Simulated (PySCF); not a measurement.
Computed with r2SCAN-D4/def2-TZVP (PySCF).

```python
import json, numpy as np
from pyscf import gto, dft
from fastk import lowrank_exchange
atoms = """
B      1.419235     0.355619     0.065579
C      0.101627    -0.248393    -0.477353
C     -1.187396    -0.018544     0.310609
H      1.504645     0.753562     1.194079
H      2.399271     0.373835    -0.623643
H     -0.031233    -0.031239    -1.544797
H      0.352187    -1.329504    -0.482188
H     -2.025631    -0.592957    -0.091782
H     -1.060264    -0.298619     1.359032
H     -1.472444     1.036241     0.290464
"""
def scf(charge, spin, dm0=None):
    mol = gto.M(atom=atoms, basis='def2-tzvp', ecp={}, charge=charge, spin=spin, verbose=4, max_memory=5040)
    mf = dft.KS(mol, xc='r2scan').density_fit(auxbasis="def2-universal-jkfit")
    mf.disp = 'd4'
    mf.grids.level = 4
    mf.conv_tol = 1e-8
    mf.max_cycle = 60
    mf.kernel(dm0)
    if not mf.converged:
        mf = mf.newton().run(mf.mo_coeff, mf.mo_occ).undo_soscf()
    return mf
mf = scf(0, 0)
lowrank_exchange(mf)  # same exchange matrices as the stock routine, built faster for response steps
e, occ = np.ravel(mf.mo_energy), np.ravel(mf.mo_occ)
ev = 27.211386245988
occupied, empty = np.sort(e[occ > 0]) * ev, np.sort(e[occ == 0]) * ev
print("highest occupied levels (eV):", np.round(occupied[-6:], 3))
print("lowest empty levels (eV):", np.round(empty[:6], 3))
res = dict(converged=bool(mf.converged), energy=mf.e_tot, dispersion=float(mf.get_dispersion()) if mf.do_disp() else 0.0, nlc=bool(mf.do_nlc()), nao=mf.mol.nao, cycles=mf.cycles,
           occupied=occupied[-8:].tolist(), empty=empty[:8].tolist(), dipole=mf.dip_moment().tolist(), s2=float(mf.spin_square()[0]),
           mulliken=mf.mulliken_pop(verbose=3)[1].tolist(), meta_lowdin=mf.mulliken_meta(verbose=3)[1].tolist())
mf.grids = dft.gen_grid.Grids(mf.mol).set(level=2).build()  # coarser grid for the response steps
for singlet, n in ((True, 6), (False, 3)):
    td = mf.TDA(); td.singlet = singlet; td.nstates = n; td.conv_tol = 1e-4; td.kernel(); td.analyze(verbose=3)
    res["singlets" if singlet else "triplets"] = dict(e=(td.e * ev).tolist(), converged=np.ravel(td.converged).tolist(), f=td.oscillator_strength().tolist() if singlet else None)
dm = mf.make_rdm1()
res["vertical"] = []
for charge, spin in [(1, 1)]:
    ion = scf(charge, spin, np.array([dm / 2, dm / 2]) if dm.ndim == 2 else dm.sum(0))
    res["vertical"].append(dict(charge=charge, spin=spin, energy=ion.e_tot, converged=bool(ion.converged), s2=float(ion.spin_square()[0]), homo=float(np.ravel(ion.mo_energy)[np.ravel(ion.mo_occ) > 0].max() * ev)))
json.dump(res, open("result.json", "w"))
```

Output (fastk is a local helper that only speeds up exchange builds; the second block of atomic charges is the meta-Löwdin one):

```
nuclear repulsion = 68.7702686596701
number of shells = 61
number of NR pGTOs = 194
number of NR cGTOs = 135
basis = def2-tzvp
ecp = {}

******** <class 'pyscf.df.df_jk.DFRKS'> ********
method = DFRKS
initial guess = minao
damping factor = 0
level_shift factor = 0
DIIS = <class 'pyscf.scf.diis.CDIIS'>
diis_start_cycle = 1
diis_space = 8
diis_damp = 0
SCF conv_tol = 1e-08
SCF conv_tol_grad = None
SCF max_cycles = 60
direct_scf = False
XC library pyscf.dft.libxc version 7.1.2
    S. Lehtola, C. Steigemann, M. J. T. Oliveira, and M. A. L. Marques,  SoftwareX 7, 1–5 (2018)
XC functionals = r2scan
    J. W. Furness, A. D. Kaplan, J. Ning, J. P. Perdew, and J. Sun,  J. Phys. Chem. Lett. 11, 8208–8215 (2020)
    J. W. Furness, A. D. Kaplan, J. Ning, J. P. Perdew, and J. Sun,  J. Phys. Chem. Lett. 11, 9248–9248 (2020)
    J. W. Furness, A. D. Kaplan, J. Ning, J. P. Perdew, and J. Sun,  J. Phys. Chem. Lett. 11, 8208–8215 (2020)
    J. W. Furness, A. D. Kaplan, J. Ning, J. P. Perdew, and J. Sun,  J. Phys. Chem. Lett. 11, 9248–9248 (2020)
radial grids:
    Treutler-Ahlrichs [JCP 102, 346 (1995); DOI:10.1063/1.469408] (M4) radial grids

becke partition: Becke, JCP 88, 2547 (1988); DOI:10.1063/1.454033
grids dens level: 4
symmetrized grids: False
small_rho_cutoff = 0
Initial guess from minao.
tot grids = 195280
Calc dispersion correction with DFTD4.
Parameters: xc=r2scan, atm=True
init E= -105.035965904849
  HOMO = -0.36865338880217  LUMO = -0.134352608320441  gap/eV = 6.37565
cycle= 1 E= -105.160965153053  delta_E= -0.125  |g|= 0.417  |ddm|=    2
  HOMO = -0.206059467062629  LUMO = -0.0280026187068358  gap/eV = 4.84517
cycle= 2 E= -105.125510687373  delta_E= 0.0355  |g|= 0.559  |ddm|= 0.699
  HOMO = -0.280383881884237  LUMO = -0.0614747697293367  gap/eV = 5.95682
cycle= 3 E= -105.209382634823  delta_E= -0.0839  |g|= 0.0379  |ddm|= 0.411
  HOMO = -0.283101611223369  LUMO = -0.0674860539493878  gap/eV = 5.86720
cycle= 4 E= -105.209756859085  delta_E= -0.000374  |g|= 0.0122  |ddm|= 0.0392
  HOMO = -0.282620051173267  LUMO = -0.0656851810497976  gap/eV = 5.90310
cycle= 5 E= -105.209799170483  delta_E= -4.23e-05  |g|= 0.00374  |ddm|= 0.0121
  HOMO = -0.282910914509358  LUMO = -0.0661429077262667  gap/eV = 5.89856
cycle= 6 E= -105.209803131662  delta_E= -3.96e-06  |g|= 0.000523  |ddm|= 0.00292
  HOMO = -0.283002161766575  LUMO = -0.0661888600596754  gap/eV = 5.89979
cycle= 7 E= -105.209803196817  delta_E= -6.52e-08  |g|= 0.000242  |ddm|= 0.000596
  HOMO = -0.282991335409762  LUMO = -0.066178457139813  gap/eV = 5.89978
cycle= 8 E= -105.209803211639  delta_E= -1.48e-08  |g|= 6.57e-05  |ddm|= 0.000221
  HOMO = -0.282995960060982  LUMO = -0.0661854978130059  gap/eV = 5.89971
cycle= 9 E= -105.209803212825  delta_E= -1.19e-09  |g|= 7.35e-06  |ddm|= 5.59e-05
  HOMO = -0.282996875586149  LUMO = -0.0661863513037382  gap/eV = 5.89971
Extra cycle  E= -105.20980321283  delta_E= -5.43e-12  |g|= 6.31e-06  |ddm|= 1.38e-05
converged SCF energy = -105.20980321283
highest occupied levels (eV): [-11.186 -10.512  -9.554  -8.729  -7.877  -7.701]
lowest empty levels (eV): [-1.801  1.284  2.408  2.597  3.05   3.223]
Calc dispersion correction with DFTD4.
Parameters: xc=r2scan, atm=True
Dipole moment(X, Y, Z, Debye): -0.57572, -0.37080, -0.31497
 ** Mulliken atomic charges  **
charge of    0B =     -0.00334
charge of    1C =     -0.20824
charge of    2C =     -0.29721
charge of    3H =     -0.00854
charge of    4H =     -0.00658
charge of    5H =      0.10872
charge of    6H =      0.10698
charge of    7H =      0.10193
charge of    8H =      0.10447
charge of    9H =      0.10179
 ** Mulliken atomic charges  **
charge of    0B =      0.03280
charge of    1C =     -0.30915
charge of    2C =     -0.33740
charge of    3H =      0.00184
charge of    4H =      0.00410
charge of    5H =      0.12594
charge of    6H =      0.14481
charge of    7H =      0.11127
charge of    8H =      0.11327
charge of    9H =      0.11252
tot grids = 71232

******** <class 'pyscf.tdscf.rks.TDA'> for <class 'pyscf.df.df_jk.DFRKS'> ********
nstates = 6 singlet
deg_eia_thresh = 1.000e-03
wfnsym = None
conv_tol = 0.0001
eigh lindep = 1e-12
eigh level_shift = 0
eigh max_cycle = 100

Excitation energies (eV)
[5.91859088 6.08357474 7.13603997 7.76720648 8.76584177 8.99249758]

** Singlet excitation energies and oscillator strengths **
Excited State   1:      5.91859 eV    209.48 nm  f=0.0011
Excited State   2:      6.08357 eV    203.80 nm  f=0.0006
Excited State   3:      7.13604 eV    173.74 nm  f=0.0352
Excited State   4:      7.76721 eV    159.63 nm  f=0.0060
Excited State   5:      8.76584 eV    141.44 nm  f=0.0077
Excited State   6:      8.99250 eV    137.88 nm  f=0.0094

******** <class 'pyscf.tdscf.rks.TDA'> for <class 'pyscf.df.df_jk.DFRKS'> ********
nstates = 3 triplet
deg_eia_thresh = 1.000e-03
wfnsym = None
conv_tol = 0.0001
eigh lindep = 1e-12
eigh level_shift = 0
eigh max_cycle = 100

Excitation energies (eV)
[5.19261928 5.27186084 6.6240266 ]

** Triplet excitation energies and oscillator strengths **
Excited State   1:      5.19262 eV    238.77 nm  f=0.0000
Excited State   2:      5.27186 eV    235.18 nm  f=0.0000
Excited State   3:      6.62403 eV    187.17 nm  f=0.0000

nuclear repulsion = 68.7702686596701
number of shells = 61
number of NR pGTOs = 194
number of NR cGTOs = 135
basis = def2-tzvp
ecp = {}

******** <class 'pyscf.df.df_jk.DFUKS'> ********
method = DFUKS
initial guess = minao
damping factor = 0
level_shift factor = 0
DIIS = <class 'pyscf.scf.diis.CDIIS'>
diis_start_cycle = 1
diis_space = 8
diis_damp = 0
SCF conv_tol = 1e-08
SCF conv_tol_grad = None
SCF max_cycles = 60
direct_scf = False
number electrons alpha = 12  beta = 11
XC library pyscf.dft.libxc version 7.1.2
    S. Lehtola, C. Steigemann, M. J. T. Oliveira, and M. A. L. Marques,  SoftwareX 7, 1–5 (2018)
XC functionals = r2scan
    J. W. Furness, A. D. Kaplan, J. Ning, J. P. Perdew, and J. Sun,  J. Phys. Chem. Lett. 11, 8208–8215 (2020)
    J. W. Furness, A. D. Kaplan, J. Ning, J. P. Perdew, and J. Sun,  J. Phys. Chem. Lett. 11, 9248–9248 (2020)
    J. W. Furness, A. D. Kaplan, J. Ning, J. P. Perdew, and J. Sun,  J. Phys. Chem. Lett. 11, 8208–8215 (2020)
    J. W. Furness, A. D. Kaplan, J. Ning, J. P. Perdew, and J. Sun,  J. Phys. Chem. Lett. 11, 9248–9248 (2020)
radial grids:
    Treutler-Ahlrichs [JCP 102, 346 (1995); DOI:10.1063/1.469408] (M4) radial grids

becke partition: Becke, JCP 88, 2547 (1988); DOI:10.1063/1.454033
grids dens level: 4
symmetrized grids: False
small_rho_cutoff = 0
tot grids = 195280
Calc dispersion correction with DFTD4.
Parameters: xc=r2scan, atm=True
init E= -105.209551209176
  alpha nocc = 12  HOMO = -0.282996639903162  LUMO = -0.0661862640994926
  beta  nocc = 11  HOMO = -0.289473976713592  LUMO = -0.282996639903161

WARN: HOMO -0.282996639903162 >= LUMO -0.282996639903161

cycle= 1 E= -104.765000767684  delta_E= 0.445  |g|= 0.245  |ddm|= 0.422
  alpha nocc = 12  HOMO = -0.591008919602985  LUMO = -0.366168121838161
  beta  nocc = 11  HOMO = -0.591267014314237  LUMO = -0.583255186912124
  HOMO = -0.591008919603  LUMO = -0.583255186912  gap/eV = 0.21099
cycle= 2 E= -104.672766156755  delta_E= 0.0922  |g|= 0.461  |ddm|= 0.681
  alpha nocc = 12  HOMO = -0.556900826154759  LUMO = -0.342328914656619
  beta  nocc = 11  HOMO = -0.551098469501642  LUMO = -0.53510535378717
  HOMO = -0.551098469502  LUMO = -0.535105353787  gap/eV = 0.43519
cycle= 3 E= -104.776327443935  delta_E= -0.104  |g|= 0.181  |ddm|= 0.586
  alpha nocc = 12  HOMO = -0.552368380650239  LUMO = -0.305541935857981
  beta  nocc = 11  HOMO = -0.53329909862162  LUMO = -0.5287539353237
  HOMO = -0.533299098622  LUMO = -0.528753935324  gap/eV = 0.12368
cycle= 4 E= -104.801414983737  delta_E= -0.0251  |g|= 0.096  |ddm|= 0.259
  alpha nocc = 12  HOMO = -0.544327247824262  LUMO = -0.303357727668551
  beta  nocc = 11  HOMO = -0.528212845185172  LUMO = -0.522515870511021
  HOMO = -0.528212845185  LUMO = -0.522515870511  gap/eV = 0.15502
cycle= 5 E= -104.805521398351  delta_E= -0.00411  |g|= 0.0503  |ddm|= 0.253
  alpha nocc = 12  HOMO = -0.540951226079848  LUMO = -0.302514691680134
  beta  nocc = 11  HOMO = -0.528007543525661  LUMO = -0.519558775886639
  HOMO = -0.528007543526  LUMO = -0.519558775887  gap/eV = 0.22990
cycle= 6 E= -104.807268368061  delta_E= -0.00175  |g|= 0.0221  |ddm|= 0.147
  alpha nocc = 12  HOMO = -0.539410725341991  LUMO = -0.30363199357868
  beta  nocc = 11  HOMO = -0.529570987297611  LUMO = -0.519123273873145
  HOMO = -0.529570987298  LUMO = -0.519123273873  gap/eV = 0.28430
cycle= 7 E= -104.807607876164  delta_E= -0.00034  |g|= 0.0111  |ddm|= 0.0524
  alpha nocc = 12  HOMO = -0.537911406932185  LUMO = -0.303641181478103
  beta  nocc = 11  HOMO = -0.530394545318278  LUMO = -0.51859077953608
  HOMO = -0.530394545318  LUMO = -0.518590779536  gap/eV = 0.32120
cycle= 8 E= -104.807703178402  delta_E= -9.53e-05  |g|= 0.00275  |ddm|= 0.0117
  alpha nocc = 12  HOMO = -0.537943927322257  LUMO = -0.303944384619314
  beta  nocc = 11  HOMO = -0.53091245427804  LUMO = -0.518656287395886
  HOMO = -0.530912454278  LUMO = -0.518656287396  gap/eV = 0.33351
cycle= 9 E= -104.80770790545  delta_E= -4.73e-06  |g|= 0.00187  |ddm|= 0.00484
  alpha nocc = 12  HOMO = -0.538158383581212  LUMO = -0.30408638645542
  beta  nocc = 11  HOMO = -0.531069184532727  LUMO = -0.518663363490314
  HOMO = -0.531069184533  LUMO = -0.51866336349  gap/eV = 0.33758
cycle= 10 E= -104.807709488007  delta_E= -1.58e-06  |g|= 0.00158  |ddm|= 0.0023
  alpha nocc = 12  HOMO = -0.538253091719294  LUMO = -0.304149566435374
  beta  nocc = 11  HOMO = -0.531142166238359  LUMO = -0.518676975056487
  HOMO = -0.531142166238  LUMO = -0.518676975056  gap/eV = 0.33920
cycle= 11 E= -104.807710766455  delta_E= -1.28e-06  |g|= 0.00142  |ddm|= 0.00251
  alpha nocc = 12  HOMO = -0.538289170781425  LUMO = -0.304164058885284
  beta  nocc = 11  HOMO = -0.531170645497396  LUMO = -0.518667499898513
  HOMO = -0.531170645497  LUMO = -0.518667499899  gap/eV = 0.34023
cycle= 12 E= -104.807711758108  delta_E= -9.92e-07  |g|= 0.00125  |ddm|= 0.00202
  alpha nocc = 12  HOMO = -0.538341525838099  LUMO = -0.304165607221954
  beta  nocc = 11  HOMO = -0.53120964787003  LUMO = -0.518627794240115
  HOMO = -0.53120964787  LUMO = -0.51862779424  gap/eV = 0.34237
cycle= 13 E= -104.807713673402  delta_E= -1.92e-06  |g|= 0.00073  |ddm|= 0.00479
  alpha nocc = 12  HOMO = -0.538455480328224  LUMO = -0.304214657600841
  beta  nocc = 11  HOMO = -0.531285721097697  LUMO = -0.518603457092774
  HOMO = -0.531285721098  LUMO = -0.518603457093  gap/eV = 0.34510
cycle= 14 E= -104.807714656425  delta_E= -9.83e-07  |g|= 0.000186  |ddm|= 0.00595
  alpha nocc = 12  HOMO = -0.538448983475014  LUMO = -0.304185882464481
  beta  nocc = 11  HOMO = -0.531269059796765  LUMO = -0.518589384502999
  HOMO = -0.531269059797  LUMO = -0.518589384503  gap/eV = 0.34503
cycle= 15 E= -104.807714699176  delta_E= -4.28e-08  |g|= 2.77e-05  |ddm|= 0.000902
  alpha nocc = 12  HOMO = -0.538451289214798  LUMO = -0.304189836142722
  beta  nocc = 11  HOMO = -0.531272252808033  LUMO = -0.518593351800922
  HOMO = -0.531272252808  LUMO = -0.518593351801  gap/eV = 0.34501
cycle= 16 E= -104.807714700113  delta_E= -9.38e-10  |g|= 1.33e-05  |ddm|= 0.000128
  alpha nocc = 12  HOMO = -0.538450748795242  LUMO = -0.304188675816949
  beta  nocc = 11  HOMO = -0.531272226827776  LUMO = -0.518590396733366
  HOMO = -0.531272226828  LUMO = -0.518590396733  gap/eV = 0.34509
Extra cycle  E= -104.807714700078  delta_E= 3.49e-11  |g|= 1.56e-05  |ddm|= 2.66e-05
converged SCF energy = -104.807714700078  <S^2> = 0.75379882  2S+1 = 2.0037952
```

Cost: around 5 core-minutes (rough).
